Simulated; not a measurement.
Question: Species: Mc I. Configuration: [Rn] 5f14 6d10 7s2 7p3 (a chosen configuration; the ground configuration is not known). Calculated with a radial shooting solver on a logarithmic mesh with Libxc functionals: Dirac Kohn-Sham, exchange-only B88, spin-unpolarised, spherical densities, finite nucleus; open shells fill j = l - 1/2 first; Fermi nuclear charge, rms radius 6.1 fm (estimated from 0.836 A^(1/3) + 0.57 fm). Some entries of the table are withheld. Estimate them.

| orbital | occ. | eigenvalue (hartree) | <1/r> (bohr^-1) | <r> (bohr) |
|---|---|---|---|---|
| 1s1/2 | 2 | -7566.828 | 199.5 | 0.009320 |
| 2s1/2 | 2 | -1558.162 | 54.06 | 0.03817 |
| 2p1/2 | 2 | -1523.604 | 55.28 | 0.02927 |
| 2p3/2 | 4 | -1058.689 | 29.69 | 0.04324 |
| 3s1/2 | 2 | -420.1611 | 18.75 | 0.1017 |
| 3p1/2 | 2 | -402.1307 | 18.94 | 0.09356 |
| 3p3/2 | 4 | -289.1986 | 12.14 | 0.1185 |
| 3d3/2 | 4 | -259.8748 | 12.04 | 0.1008 |
| 3d5/2 | 6 | -241.2815 | 11.10 | 0.1074 |
| 4s1/2 | 2 | -121.6650 | 7.932 | 0.2183 |
| 4p1/2 | 2 | -112.5754 | 7.900 | 0.2133 |
| 4p3/2 | 4 | -80.11528 | 5.596 | 0.2584 |
| 4d3/2 | 4 | -65.76393 | 5.429 | (1) |
| 4d5/2 | 6 | -60.68632 | 5.090 | (2) |
| 4f5/2 | 6 | -41.89139 | 4.881 | 0.2401 |
| 4f7/2 | 8 | -40.38424 | 4.755 | 0.2455 |
| 5s1/2 | 2 | -32.43760 | 3.666 | 0.4300 |
| 5p1/2 | 2 | -28.27636 | 3.578 | 0.4352 |
| 5p3/2 | 4 | -18.79695 | 2.686 | 0.5223 |
| 5d3/2 | 4 | -12.68258 | 2.487 | 0.5489 |
| 5d5/2 | 6 | -11.36783 | 2.347 | 0.5740 |
| 6s1/2 | 2 | -6.29526 | 1.653 | 0.8651 |
| 6p1/2 | 2 | -4.72871 | 1.547 | 0.9148 |
| 5f5/2 | 6 | -4.09201 | 1.997 | 0.6503 |
| 5f7/2 | 8 | -3.80034 | 1.944 | 0.6656 |
| 6p3/2 | 4 | -2.61797 | 1.164 | 1.138 |
| 6d3/2 | 4 | -0.78997 | 0.9145 | 1.427 |
| 6d5/2 | 6 | -0.61080 | 0.8458 | 1.535 |
| 7s1/2 | 2 | -0.58042 | 0.6213 | 2.098 |
| 7p1/2 | 2 | -0.24121 | 0.4991 | (3) |
| 7p3/2 | 1 | -0.07369 | 0.3169 | (4) |

Answer: 
(1) 4d3/2 <r> (bohr): 0.2494
(2) 4d5/2 <r> (bohr): 0.2611
(3) 7p1/2 <r> (bohr): 2.594
(4) 7p3/2 <r> (bohr): 4.026

Timing: the run behind this took 0.2 s (wall time) on one thread of AMD EPYC 7R43. The host was shared with other jobs, which can slow a run.
